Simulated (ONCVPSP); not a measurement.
## What the settings do to the ONCV potential of U (Z = 92)

Base potential:

* Element: uranium (U)
* Generator: ONCVPSP 4.0.1
* Type: optimised norm-conserving Vanderbilt (ONCV)
* Functional: PBE
* Relativity: fully relativistic
* Frozen core: [Xe] 4f14 5d10
* Valence charge: 14
* Reference configuration: 5f3 6s2 6p6 6d1 7s1 7p1
* Partial waves: 6s+7s: rc 2.55 bohr, ncon 3, nbas 7, qcut 4.6 1/bohr, 2 projectors; 6p+7p: rc 2.75 bohr, ncon 3, nbas 6, qcut 4.1 1/bohr, 2 projectors; 6d: rc 2.95 bohr, ncon 4, nbas 8, qcut 2.9 1/bohr, 3 projectors, debl 0.5 Ha; 5f: rc 2.05 bohr, ncon 4, nbas 9, qcut 6.7 1/bohr, local
* Local potential: the f channel
* Core correction: none

Open shells are filled in proportion to 2j + 1.

All-electron outer shells of the reference configuration (PBE, scalar-relativistic, ld1.x):

```tsv
shell	level (eV)	outermost node (bohr)	outermost maximum (bohr)
5p	-208.60	0.41	0.71
5d	-100.36	0.43	0.80
6s	-49.27	0.78	1.35
6p	-24.63	0.89	1.61
7s	-5.08	1.75	3.42
5f	-4.71	0.44	1.05
6d	-3.39	1.07	2.38
7p	-1.79	2.20	4.85
```

Cutoffs, loose and tight: the cutoffs (Ha) at which the residual kinetic energy of the hardest occupied pseudo-wave falls to 1 and 0.1 mHa per electron. They do not see the model core or the augmentation charge, which bear on the density cutoff. Test errors are all-electron minus pseudo excitation energies from the reference, over the configurations 5f3 6s2 6p6 6d1 7s2 7p0; 5f3 6s2 6p6 6d1 7s1 7p0; 5f3 6s2 6p6 6d1 7s0 7p0; 5f3 6s2 6p6 6d1 7s1.5 7p0. A dash means not determined; rows that change the core or the reference have their own tests. The largest error is taken over the tests solved by every variant that gives reliable tests at all: 5f3 6s2 6p6 6d1 7s0 7p0; 5f3 6s2 6p6 6d1 7s1 7p0; 5f3 6s2 6p6 6d1 7s1.5 7p0.

A true bound ghost makes a file unfit for plane-wave use even where its test errors are small: the radial tests pick states by their node count and pass the ghost by.

```tsv
change	outcome	cutoff, loose	cutoff, tight	bound ghosts	GHOST(+) flags above zero	largest test error (meV)
base	generated, misses its reference levels by 0.48 eV	24 Ha	76 Ha	s, p3/2, p1/2, d3/2	d5/2, d3/2	-1.4
d: rc 2.16	generated, misses its reference levels by 0.48 eV	24 Ha	76 Ha	s, p3/2, d5/2, p1/2, d3/2	d5/2, d3/2	-1.4
d: rc 2.76	generated, misses its reference levels by 0.48 eV	24 Ha	76 Ha	s, p3/2, p1/2, d3/2	d5/2, d3/2	-1.4
d: rc 3.04	generated, misses its reference levels by 0.48 eV	24 Ha	76 Ha	s, p3/2, p1/2, d3/2	d5/2, d3/2	-1.5
d: rc 3.34	generated, misses its reference levels by 0.48 eV	24 Ha	76 Ha	s, p3/2, p1/2	d5/2, d3/2	-2.4
d: rc 3.68	generated, misses its reference levels by 0.48 eV	24 Ha	76 Ha	s, p3/2, p1/2	d5/2, d3/2	-4.3
d: rc 3.92	generated, misses its reference levels by 0.48 eV	24 Ha	76 Ha	s, p3/2, p1/2	d5/2, d3/2	-6.0
d: rc 4.3	generated, misses its reference levels by 0.48 eV	24 Ha	76 Ha	s, p3/2, p1/2	d5/2	-9.7
```

(1) What comes out with this change to the base: d: rc 2.42?

Answers

(1) outcome: generated, misses its reference levels by 0.48 eV; cutoff, loose: 24 Ha; cutoff, tight: 76 Ha; bound ghosts: s, p3/2, d5/2, p1/2; GHOST(+) flags above zero: d5/2, d3/2; largest test error (meV): -1.4.

Reading the sweep of the d radius (base included, trends over the rows without a ghost): Bound ghosts are found at 2.16, 2.42, 2.76, 2.95, 3.04, 3.34, 3.68, 3.92, 4.3 bohr. Every judged row has one, so this setting neither creates nor removes them.

Run times: 9 timed runs behind this took 8.9 to 10 s of wall time each (median 9.2 s), on one thread (processor not recorded).
